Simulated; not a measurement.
Reactions of `O[CH2][AlH][Cl]`.

Gas-phase electronic energies from the program, PBE0-D4/def2-TZVP geometries. CBS: MP2 limit from def2 TZ/QZ plus the TZ coupled-cluster correction, frozen cores. This one scheme is used for every species. Triplets are unrestricted, without spin–orbit coupling. Elements past krypton have def2 core potentials. For As, Sn outer-core shells are correlated without core-valence functions, which leaves a few kJ/mol of doubt a bond. Scalar relativity is left out up to krypton. Each species was taken in one conformer, which may not be the lowest. Close contacts that the SMILES don't draw, and that count in the energies: Al···Cl 2.46 Å in `Cl[CH2][AlH][Cl]`.

| reaction | MP2/CBS(def2) (kcal/mol) | CCSD(T)/CBS(def2) (kcal/mol) |
| --- | --- | --- |
| `O[CH2][AlH][Cl]` + CH₃SH → `C[S][AlH][Cl]` + CH₃OH | -32.8 | -31.7 |
| `O[CH2][AlH][Cl]` + `O=C=[N][SnH2][Cl]` → `O=C=[N][AlH][Cl]` + `O[CH2][SnH2][Cl]` | -22.1 | -21.6 |
| `O[CH2][AlH][Cl]` + HCl → `Cl[CH2][AlH][Cl]` + H₂O | -16.5 | -14.9 |
| `O[CH2][AlH][Cl]` + `[AsH2][SiH]1CO1` → `[Cl][AlH][SiH]1CO1` + `OC[AsH2]` | 12.3 | 10.6 |
| `O[CH2][AlH][Cl]` + `C#CC` → `C#C[CH2][AlH][CH2]O` + HCl | 42.5 | 41.9 |
| `O[CH2][AlH][Cl]` + `C[SiH3]` → `C[SiH2][AlH][CH2]O` + HCl | 42.8 | 40.2 |
| `O[CH2][AlH][Cl]` + `BCBCC#C` → `C#C[CH2][AlH][CH2]O` + `BCBCl` | 21.0 | 19.0 |
| `O[CH2][AlH][Cl]` + `C[SiH2][SiH](F)F` → `C[SiH2][AlH][CH2]O` + `F[SiH](F)Cl` | 12.4 | 12.1 |
| `O[CH2][AlH][Cl]` → `[CH2]` (triplet) + `[OH][AlH][Cl]` | 51.8 | 51.0 |
| `O[CH2][AlH][Cl]` + `O[SiH3]` → `[SiH3]O[CH2][AlH][Cl]` + H₂O | -3.9 | -3.7 |

Largest T1 diagnostic: 0.016, for `BCBCC#C`.

Wall-clock times of runs on species here (2 to 14 atoms): PBE0-D4/def2-TZVP relaxation (25 runs), 0.65 s to 2.2 min each; PBE0-D4/def2-TZVP vibrational analysis (20 runs), 0.8 s to 4.3 min each. They ran on 2 to 4 threads of various AMD EPYC, Arm Neoverse and Intel Xeon processors (where recorded). Some hosts were shared with other jobs. The program was a development build.
